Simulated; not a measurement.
Isolated molecules relaxed with PBE0-D4/def2-TZVP; ΔE leaves out vibrations. CCSD(T)/CBS adds triple-zeta CCSD(T) − MP2 to the extrapolated MP2 energy (def2 sets, frozen cores). Functionals use def2-TZVPP. One conformer a species, not always the lowest.

Consider the formal exchange of groups at the Si–O bond: `CCO[SiH2]N` + `CBCl` → `N[SiH2]CBCl` + `CCO`.

Q: Is it downhill or uphill in electronic energy at CCSD(T)/CBS, and by how much? (An estimate is asked.)

A: the program gave: Uphill: ΔE = +0.99 eV.

Q: What do these levels give: PBE-D4, r2SCAN-D4, PBE0-D4, ωB97M-V, PBE, MP2/def2-TZVPP, SCS-MP2/def2-TZVPP, MP2/def2-QZVPP, SCS-MP2/def2-QZVPP, HF/CBS(def2), MP2/CBS(def2), CCSD/CBS(def2)? (Estimate.)

A: the program gave: PBE-D4 0.88, r2SCAN-D4 0.98, PBE0-D4 0.91, ωB97M-V 0.99, PBE 0.90, MP2/def2-TZVPP 0.99, SCS-MP2/def2-TZVPP 1.04, MP2/def2-QZVPP 1.00, SCS-MP2/def2-QZVPP 1.04, HF/CBS(def2) 1.21, MP2/CBS(def2) 1.00, CCSD/CBS(def2) 1.02 eV.

Largest T1 diagnostic among the species: 0.011.

In def2-TZVPP, CCSD(T) changes the Hartree–Fock value by −0.21 eV (the triples alone add −0.03 eV) and MP2 changes it by −0.20 eV. The D4 term adds −0.04 eV with B3LYP and −0.02 eV with PBE0; it sums over pairs of atoms, weighted by their polarisabilities, and B3LYP, whose exchange is more repulsive, gets the larger term.

B3LYP here is the variant with VWN-RPA as its local correlation; programs differ in this.

Wall times of runs on species here (7 to 14 atoms): PBE-D4/def2-TZVPP single point (4 runs), 1.8 to 3.5 s each; CCSD(T)/def2-TZVPP single point (4 runs), 13 s to 6.5 min each. They ran on 2 to 4 threads of Arm Neoverse V1 or Intel Xeon Platinum 8488C (where recorded). Some hosts were shared, so the times are rough. The program was a development build.
